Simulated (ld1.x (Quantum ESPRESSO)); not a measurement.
## LDA (PZ) PAW dataset for strontium, scalar-relativistic all-electron reference.

```
Element                 : strontium
Generator               : ld1.x (Quantum ESPRESSO) 7.5
Type                    : PAW
Functional              : LDA (PZ)
Relativity              : scalar-relativistic
Frozen core             : [Ar] 3d10
Valence charge          : 10
Reference configuration : 4s2 4p6 4d1 5s1 5p0
Partial waves           : 4s (bound): rcut 1.75, rcutus 2.10 bohr; 5s (bound): rcut 1.75, rcutus 2.10 bohr; 4p (bound): rcut 2.20, rcutus 2.45 bohr; 5p (bound, empty): rcut 2.20, rcutus 2.45 bohr; 4d (bound): rcut 2.10, rcutus 2.85 bohr; 4d channel at 2.95 Ry: rcut 2.10, rcutus 2.85 bohr
Local potential         : all-electron potential smoothed inside 2.40 bohr (lloc = -1)
Core correction         : Bessel-smoothed model core inside 1.70 bohr
Augmentation charge     : PSQ, inside the norm-conserving radii
```

All-electron outer shells of the reference configuration (LDA (PZ), scalar-relativistic, ld1.x):

```csv
shell,level (eV),outermost node (bohr),outermost maximum (bohr)
3p,-254.72,0.19,0.43
3d,-127.19,–,0.38
4s,-39.90,0.59,1.19
4p,-21.92,0.61,1.33
5s,-3.42,1.66,3.67
5p,-1.26,1.98,5.08
4d,-1.01,0.65,2.28
```

Task: Is the overlap operator S = 1 + Σ q|β⟩⟨β| positive definite (Bessel basis up to 400 Ry)?

Result: No: its lowest eigenvalue is -0.177, in the s channel, so the generalised eigenproblem breaks down once the basis is large enough.

Its largest configuration-test error is +1.9 meV (4s2 4p6 4d0 5s1 5p0). Test run stopped at test 3 of 9 (negative rho).

The ghost test of this file was not conclusive. Its overlap operator is not positive definite in a basis up to 400 Ry (lowest eigenvalue s -0.18), so the file is unfit for use: the generalised eigenproblem breaks down once the basis is large enough, and its test numbers describe a broken file.

The run behind this took 1.6 s on one thread (processor not recorded).
